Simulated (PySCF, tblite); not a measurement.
Isomers of C5H13OPSi. Calculated harmonic vibrations of the isolated species, GFN2-xTB (tblite), most abundant isotopes, no scaling. Errors from tens to a few hundred cm⁻¹ against measured bands are possible. Modes of hydrogen on phosphorus and silicon can be 10 to 20 % off. One conformer each.

Electronic energies: PBE0/pcSseg-1 single points on the GFN2-xTB geometries (PySCF, gas phase).

```tsv
SMILES	electronic energy, lowest = 0 (kcal/mol)
CC/C=C/CO[SiH2]P	30.2
C[P@@]1(=O)CCC[C@@H]1[SiH3]	8.1
O=[P@@H]1CCCC[C@@H]1[SiH3]	15.5
CP1(=O)CC[SiH2]CC1	0.0
C[Si@H]1CC[P@H](=O)CC1	1.4
```

Task: How do GFN2-xTB zero-point energies change the relative energies?

Result: 
```json
{"SMILES": "CP1(=O)CC[SiH2]CC1", "ZPE (kcal/mol)": "105.2", "of it from modes above 1550 cm⁻¹": "53.1", "electronic (kcal/mol)": "0.0", "with ZPE, lowest = 0 (kcal/mol)": "0.0", "lowest mode (cm⁻¹)": "80", "rings": "1"}
{"SMILES": "C[Si@H]1CC[P@H](=O)CC1", "ZPE (kcal/mol)": "106.0", "of it from modes above 1550 cm⁻¹": "53.1", "electronic (kcal/mol)": "1.4", "with ZPE, lowest = 0 (kcal/mol)": "2.2", "lowest mode (cm⁻¹)": "58", "rings": "1"}
{"SMILES": "C[P@@]1(=O)CCC[C@@H]1[SiH3]", "ZPE (kcal/mol)": "104.0", "of it from modes above 1550 cm⁻¹": "52.3", "electronic (kcal/mol)": "8.1", "with ZPE, lowest = 0 (kcal/mol)": "6.9", "lowest mode (cm⁻¹)": "44", "rings": "1"}
{"SMILES": "O=[P@@H]1CCCC[C@@H]1[SiH3]", "ZPE (kcal/mol)": "104.7", "of it from modes above 1550 cm⁻¹": "50.8", "electronic (kcal/mol)": "15.5", "with ZPE, lowest = 0 (kcal/mol)": "14.9", "lowest mode (cm⁻¹)": "98", "rings": "1"}
{"SMILES": "CC/C=C/CO[SiH2]P", "ZPE (kcal/mol)": "102.6", "of it from modes above 1550 cm⁻¹": "54.0", "electronic (kcal/mol)": "30.2", "with ZPE, lowest = 0 (kcal/mol)": "27.6", "lowest mode (cm⁻¹)": "2i", "rings": "0"}
```

The zero-point energies span 3.4 kcal/mol, from `CC/C=C/CO[SiH2]P` to `C[Si@H]1CC[P@H](=O)CC1`. Slightly imaginary modes are left out of the zero-point energy: `CC/C=C/CO[SiH2]P` 1.7i cm⁻¹. The order is unchanged.

Task: And how do the electronic energies of GFN2-xTB itself compare?

Result: `CP1(=O)CC[SiH2]CC1` 9.5; `C[Si@H]1CC[P@H](=O)CC1` 14.3; `C[P@@]1(=O)CCC[C@@H]1[SiH3]` 2.8; `O=[P@@H]1CCCC[C@@H]1[SiH3]` 0.0; `CC/C=C/CO[SiH2]P` 32.6 kcal/mol, lowest = 0. Against the energies above, taken from the same isomer `CP1(=O)CC[SiH2]CC1`, the largest difference is 25.0 kcal/mol.

Task: What do entropy and thermal enthalpy add at 298.15 K and 1 bar (rigid rotor, harmonic oscillator, one conformer each)?

Result: 
```csv
SMILES,point group,symmetry number,S (cal/(mol K)),H − H(0) (kcal/mol),ZPE + H − H(0) − TS (kcal/mol)
CP1(=O)CC[SiH2]CC1,Cs,1,97.2,7.11,83.4
C[Si@H]1CC[P@H](=O)CC1,Cs,1,99.2,7.18,83.6
C[P@@]1(=O)CCC[C@@H]1[SiH3],C1,1,100.7,7.36,81.4
O=[P@@H]1CCCC[C@@H]1[SiH3],C1,1,95.3,6.74,83.0
```

Not tabulated: `CC/C=C/CO[SiH2]P` (lowest mode only 2i cm⁻¹).

Wall-clock times with 21 atoms in the input, where recorded: PBE0/pcSseg-1 NMR shielding in PySCF (5 runs), 39 s to 1.9 min each. They ran on one thread of Arm Neoverse V1 or Intel Xeon at 2.5 GHz (where recorded). Each time covers all that its run computed. Some hosts were shared with other jobs, which can slow a run.
